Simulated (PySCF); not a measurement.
Isomers of C5H13FOSi2, one GFN2-xTB conformer each. Single-point energies are computed at PBE0/pcSseg-1 (PySCF, gas phase, no added dispersion term), electronic only.

```
                        SMILES  GFN2-xTB relative energy (kJ/mol)
  C[SiH](C)[SiH2][C@@H](C=O)CF                              505.9
  CC[C@H]1C[Si@](F)(O[SiH3])C1                                0.0
       FCC1(OC[SiH3])C[SiH2]C1                              473.0
  C[SiH2]C[C@H]([SiH2]F)C(C)=O                              257.2
     C=C(F)C[Si@](C)([SiH3])OC                              399.5
C[SiH](C)[Si@@H](C)[C@H](F)C=O                              535.2
 C[SiH](C)[SiH2][C@@](C)(F)C=O                              510.3
  CO[C@@H](F)[SiH2][SiH2]C1CC1                              520.4
```

Conformers: `[CH3:1][SiH:2]([CH3:3])[SiH2:4][C@@H:5]([CH:6]=[O:7])[CH2:8][F:9]` with C1–Si2–Si4–C5 -86°, Si2–Si4–C5–C6 57°, Si4–C5–C6–O7 -69°, Si4–C5–C8–F9 175°; `[CH3:1][CH2:2][C@H:3]1[CH2:4][Si@:5]([F:6])([O:7][SiH3:8])[CH2:9]1` with C1–C2–C3–C4 177°, C4–Si5–O7–Si8 137°; `[F:1][CH2:2][C:3]1([O:4][CH2:5][SiH3:6])[CH2:7][SiH2:8][CH2:9]1` with F1–C2–C3–O4 78°, C2–C3–O4–C5 -61°, C3–O4–C5–Si6 -161°, C2–C3–C7–Si8 104°, C3–C7–Si8–C9 10°, C7–Si8–C9–C3 -10°, C2–C3–C9–Si8 -103°; `[CH3:1][SiH2:2][CH2:3][C@H:4]([SiH2:5][F:6])[C:7]([CH3:8])=[O:9]` with C1–Si2–C3–C4 141°, Si2–C3–C4–Si5 169°, C3–C4–Si5–F6 54°, C3–C4–C7–C8 178°; `[CH2:1]=[C:2]([F:3])[CH2:4][Si@:5]([CH3:6])([SiH3:7])[O:8][CH3:9]` with C1–C2–C4–Si5 99°, C2–C4–Si5–C6 70°, C4–Si5–O8–C9 179°; `[CH3:1][SiH:2]([CH3:3])[Si@@H:4]([CH3:5])[C@H:6]([F:7])[CH:8]=[O:9]` with C1–Si2–Si4–C5 162°, Si2–Si4–C6–F7 59°, Si4–C6–C8–O9 -72°; `[CH3:1][SiH:2]([CH3:3])[SiH2:4][C@@:5]([CH3:6])([F:7])[CH:8]=[O:9]` with C1–Si2–Si4–C5 -59°, Si2–Si4–C5–C6 -163°, Si4–C5–C8–O9 73°; `[CH3:1][O:2][C@@H:3]([F:4])[SiH2:5][SiH2:6][CH:7]1[CH2:8][CH2:9]1` with C1–O2–C3–F4 67°, O2–C3–Si5–Si6 -49°, C3–Si5–Si6–C7 -63°, Si5–Si6–C7–C8 -151°.

What does PBE0/pcSseg-1 give for the same structures?

```tsv
SMILES	PBE0/pcSseg-1 E (Eh)	PBE0/pcSseg-1 (kJ/mol)	GFN2-xTB (kJ/mol)	point group
CC[C@H]1C[Si@](F)(O[SiH3])C1	-951.82358	0.0	0.0	C1
C[SiH2]C[C@H]([SiH2]F)C(C)=O	-951.75163	188.9	257.2	C1
C=C(F)C[Si@](C)([SiH3])OC	-951.70239	318.2	399.5	C1
C[SiH](C)[Si@@H](C)[C@H](F)C=O	-951.69859	328.1	535.2	C1
C[SiH](C)[SiH2][C@@H](C=O)CF	-951.69217	345.0	505.9	C1
C[SiH](C)[SiH2][C@@](C)(F)C=O	-951.68899	353.4	510.3	C1
CO[C@@H](F)[SiH2][SiH2]C1CC1	-951.63833	486.4	520.4	C1
FCC1(OC[SiH3])C[SiH2]C1	-951.63673	490.6	473.0	C1
```

Both levels put the same isomer lowest; measured from each level's own lowest isomer, the values differ by up to 207.1 kJ/mol (C[SiH](C)[Si@@H](C)[C@H](F)C=O: 535.2 against 328.1). As drawn, the lowest has an Si–O bond and an Si–F bond, which the highest lacks. Neighbours about 10 kJ/mol apart or less (C=C(F)C[Si@](C)([SiH3])OC and C[SiH](C)[Si@@H](C)[C@H](F)C=O; C[SiH](C)[SiH2][C@@H](C=O)CF and C[SiH](C)[SiH2][C@@](C)(F)C=O; CO[C@@H](F)[SiH2][SiH2]C1CC1 and FCC1(OC[SiH3])C[SiH2]C1) can change places with a better method, another conformer or zero-point energy.

Which frontier levels, dipoles and rotational constants go with these structures?

| SMILES | HOMO (eV, PBE0/pcSseg-1) | LUMO (eV) | dipole (D) | A, B, C (MHz) |
| --- | --- | --- | --- | --- |
| CC[C@H]1C[Si@](F)(O[SiH3])C1 | -7.75 | 0.19 | 1.26 | 3151, 506.4, 491.9 |
| C[SiH2]C[C@H]([SiH2]F)C(C)=O | -7.63 | -0.89 | 2.77 | 1411, 741.0, 514.7 |
| C=C(F)C[Si@](C)([SiH3])OC | -7.04 | 0.02 | 1.88 | 1494, 756.6, 647.4 |
| C[SiH](C)[Si@@H](C)[C@H](F)C=O | -7.47 | -1.02 | 2.38 | 1386, 763.2, 627.4 |
| C[SiH](C)[SiH2][C@@H](C=O)CF | -7.56 | -1.03 | 2.78 | 2101, 574.0, 484.1 |
| C[SiH](C)[SiH2][C@@](C)(F)C=O | -7.47 | -1.16 | 1.80 | 1752, 673.1, 616.4 |
| CO[C@@H](F)[SiH2][SiH2]C1CC1 | -7.81 | 0.17 | 1.16 | 1727, 625.8, 585.3 |
| FCC1(OC[SiH3])C[SiH2]C1 | -7.31 | 0.26 | 1.18 | 1708, 677.3, 558.1 |

Cost: 8 timed runs behind this (PBE0/pcSseg-1 NMR shielding; inputs of 22 atoms) took 59 s to 2 min of wall time each (median 1.8 min), on one thread of various AMD EPYC and Arm Neoverse processors. The hosts were shared with other jobs, which can slow a run.
